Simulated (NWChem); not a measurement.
```
               SMILES  formula       geometry optimised at
-  ------------------  -------  --------------------------
A           CS[SiH2]F  CH5FSSi  B3LYP/6-31G* (spherical d)
B  [O+]#[C-]->[Ag][I]    CAgIO               PBE0/def2-SVP
C       O[SiH2][AsH2]  SiAsH5O               PBE0/def2-SVP
D        [OH][Be][SH]   BeH2SO         PBE-D3(BJ)/def2-SVP
```

Task: Rank by dipole moment, lowest first, as NWChem gives it at PBE/def2-SVP; def2 core potentials past Kr. Flexible species stand in one conformer each, which need not be the lowest.

Result: C (1.39 D), A (1.64 D), D (2.08 D), B (4.69 D)
